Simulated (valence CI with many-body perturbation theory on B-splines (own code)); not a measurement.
Ladder of approximations for Ts¹¹¹⁺

Computed by valence CI with perturbative core correlation (CI+MBPT): four valence electrons over a frozen Dirac-Fock core [He], a basis of 11 s, 11 p, 9 d, 7 f, 5 g, 2 h, 1 i functions for each j, with the one-electron correlation potential Σ1 (screened to all orders), the two-electron term Σ2, the three-electron term Σ3, Breit, model QED; selected single and double excitations, second order for the rest (own B-spline code, finite nucleus).

The last digits are not significant, and no measured levels were compared; by estimate large intervals hold to a few tenths of a per cent, small ones and those within an open d or f shell to about a per cent. Among the levels kept, up to 300 cm⁻¹ of a level comes from second order outside the variational space, and about a tenth of that is noise between levels of different J, which matters for small intervals. The start configuration was taken from a lighter ion of the sequence.

Each rung adds one term. CI alone is the Dirac-Coulomb CI over the frozen core; QED comes last and gives the full result, which names the levels. Energies are above (2s^2 2p1/2^2) J=0 on the same rung, in × 10³ cm⁻¹. A blank means that the level has no clear partner on that rung.

Levels are named by their leading jj configuration (3d3/2^4 stands for four electrons in 3d with j = 3/2), which in mixed levels can hold well under half, so a name can repeat and another be missing. Letters in brackets count levels of one name in rising energy.

| Level | CI alone |
| --- | --- |
| (2s^2 2p1/2 2p3/2) J=1 | 118519 |
| (2s^2 2p1/2 2p3/2) J=2 | 118834 |
| (2s 2p1/2^2 2p3/2) J=2 | 122200 |
| (2s 2p1/2^2 2p3/2) J=1 | 123483 |
| (2s^2 2p3/2^2) J=2 | 238389 |
| (2s^2 2p3/2^2) J=0 | 239127 |
| (2s 2p1/2 2p3/2^2) J=2 [a] | 240576 |
| (2s 2p1/2 2p3/2^2) J=3 | 241331 |
| (2s 2p1/2 2p3/2^2) J=0 | 241962 |
| (2s 2p1/2 2p3/2^2) J=2 [b] | 242704 |
| (2p1/2^2 2p3/2^2) J=2 | 246372 |
| (2p1/2^2 2p3/2^2) J=0 | 247117 |
| (2s^2 2p1/2 3s) J=0 | 284454 |
| (2s^2 2p1/2 3s) J=1 | 284541 |
| (2s^2 2p1/2 3p1/2) J=1 | 285435 |
| (2s^2 2p1/2 3p1/2) J=0 | 286389 |

(1) What do these energies become with core correlation, Breit and QED?

(2) How does the ionisation energy move along the ladder, and which term matters most?

## Answers

(1) (2s^2 2p1/2 2p3/2) J=1 116847 (-1672.4); (2s^2 2p1/2 2p3/2) J=2 116890 (-1943.5); (2s 2p1/2^2 2p3/2) J=2 120592 (-1608.3); (2s 2p1/2^2 2p3/2) J=1 122051 (-1431.5); (2s^2 2p3/2^2) J=2 235164 (-3224.5); (2s^2 2p3/2^2) J=0 236218 (-2908.8); (2s 2p1/2 2p3/2^2) J=2 [a] 237459 (-3117.2); (2s 2p1/2 2p3/2^2) J=3 237689 (-3642.5); (2s 2p1/2 2p3/2^2) J=0 239171 (-2791.6); (2s 2p1/2 2p3/2^2) J=2 [b] 239407 (-3296.9); (2p1/2^2 2p3/2^2) J=2 243462 (-2909.8); (2p1/2^2 2p3/2^2) J=0 244522 (-2594.5); (2s^2 2p1/2 3s) J=0 282656 (-1797.4); (2s^2 2p1/2 3s) J=1 282658 (-1883.3); (2s^2 2p1/2 3p1/2) J=1 283552 (-1883.4); (2s^2 2p1/2 3p1/2) J=0 284690 (-1698.9).

(2) CI alone 60094, + Σ1 60096, + Σ2 60096, + Σ3 60096, + Breit 59834, + QED 59798 eV. The largest step is Breit, -262 eV.

Cost: the calculation behind this took 2.4 min of wall time on one thread of Arm Neoverse V2. The host was shared with other jobs, which can slow a run.
